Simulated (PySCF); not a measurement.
Unknowns

- NMR shieldings at PBE0/pcSseg-1/GIAO
- GFN2-xTB geometry
- program: PySCF 2.14
- no solvent, non-relativistic Hamiltonian, rapidly exchanging positions averaged, a single conformation

Chemical shifts δ = σref − σ; 1H (σref 31.72) and 13C (σref 186.93) vs TMS, all at this level. Splittings of carbon signals by F and P are missing where no couplings were computed. Where no couplings were computed, multiplicities follow the n + 1 count of equivalent neighbours, and m marks all less simple cases (inequivalent or close neighbours, rings, F or P nearby). Shifts are as computed. Against solution values, carbons near 30 ppm lie about +3 ppm off and those near 130 ppm about +5 ppm; carbons on Cl a further +6 ppm. Of 1211 compounds with measured shifts, 218 miss one by over three times the rms of a fit or turn the order of signals round; such compounds aren't used in these exercises. Carbons bonded to Cl come out too deshielded.

Q: C₆H₈ClFO. 1H NMR (600 MHz, computed): δ 1.52 (s, 3H), 1.45 (m, 1H), 1.42 (m, 1H), 1.30 (s, 3H). 13C{1H} NMR (computed): δ 184.7 (C), 87.4 (C), 38.9 (C), 35.6 (CH2), 22.6 (CH3), 19.6 (CH3). Give a structure.

A: `CC1(C)C[C@]1(F)C(=O)Cl`. Rings plus π bonds: 2 (1 ring in the answer). 6 carbon signals for 6 carbons: no two carbons are equivalent. Carbon types of the structure: 3 × C, 1 × CH2, 2 × CH3, which accounts for all hydrogens. δC 184.7: carbonyl carbon. δC 87.4, 38.9, 35.6: three-membered-ring carbon. δC 22.6, 19.6: methyl carbon; saturated and bonded to C and H only. δH 1.52, 1.30: hydrogen on a methyl carbon; far from electronegative atoms and π systems.

The shifts were computed for this structure.

Q: C₆H₅F₅. 1H NMR (400 MHz, computed): δ 6.60 (m, 1H), 6.21 (m, 1H), 6.17 (m, 1H), 5.95 (m, 1H), 5.84 (m, 1H). 13C{1H} NMR (computed): δ 145.5, 139.1, 133.6, 129.5, 128.9, 122.0. Identify the compound.

A: SMILES FC(C(C(C=C)=C)(F)F)(F)F. The formula gives 2 degrees of unsaturation (no ring in the answer). 6 carbon signals for 6 carbons: no two carbons are equivalent. Carbon types of the structure: 3 × C, 1 × CH, 2 × CH2, which accounts for all hydrogens. δC 145.5: fully substituted alkene carbon; an sp2 carbon of a C=C bond. δC 139.1: alkene CH; an sp2 carbon of a C=C bond. δC 133.6, 129.5: terminal =CH2 carbon; as expected for a trigonal carbon in a double bond. δC 128.9: CF3 carbon; 3 electronegative neighbours deshield it.

This is the structure that produced the data.

Run times: of two timed runs behind this (PBE0/pcSseg-1 NMR shielding; inputs of 16 to 17 atoms), the shorter took 34 s of wall time and the longer 39 s, on one thread of Arm Neoverse V1 (where recorded). Some hosts were shared, so the times are rough.
